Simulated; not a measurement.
`[OH][Ga]([F])[Cl]` + `Cl[C@H]1O[C@@H]1Cl` → `[OH][Ga]([Cl])[Cl]` + `F[C@H]1O[C@@H]1Cl`  (formal exchange of groups at a Ga–F bond)

Program: an electronic-structure code. Geometries: PBE0-D4/def2-TZVP. ΔE: electronic, gas phase. CBS: MP2 limit from def2 TZ/QZ plus the TZ coupled-cluster correction, frozen cores. DFT in def2-TZVPP. For Ga outer-core shells are correlated without core-valence functions, which leaves a few kJ/mol of doubt a bond. Scalar relativity is left out up to krypton. Each species was taken in one conformer, which may not be the lowest.

Is it downhill or uphill in electronic energy at CCSD(T)/CBS, and by how much? (Estimate.)

The program gave: Downhill: ΔE = -32.5 kJ/mol.

What do these levels give: r2SCAN0-D4, revPBE, LC-ωPBE, HF/def2-SVP, MP2/def2-TZVPP, MP2/def2-QZVPP? (Best estimate.)

Computed: r2SCAN0-D4 -41.7, revPBE -32.8, LC-ωPBE -36.8, HF/def2-SVP -66.0, MP2/def2-TZVPP -25.6, MP2/def2-QZVPP -24.3 kJ/mol.

Largest T1 diagnostic among the species: 0.014.

From BLYP to BHLYP (50 % exact exchange), in def2-TZVPP and without D4, ΔE moves by −12.3 kJ/mol. In def2-TZVPP, CCSD(T) changes the Hartree–Fock value by +19.6 kJ/mol (the triples alone add +2.7 kJ/mol) and MP2 changes it by +26.9 kJ/mol. At CCSD(T), def2-SVP lies −9.8 kJ/mol from the extrapolated value and def2-TZVPP −0.4 kJ/mol.

Wall-clock times of runs on species here (5 to 7 atoms): LC-wPBE/def2-TZVPP single point (2 runs), 2 to 3.7 s each; PBE0-D4/def2-TZVP vibrational analysis (4 runs), 86 s to 2.8 min each. They ran on 2 threads of Arm Neoverse V1 or Intel Xeon Platinum 8375C (where recorded). Some hosts were shared, so the times are rough. The program was a development build.
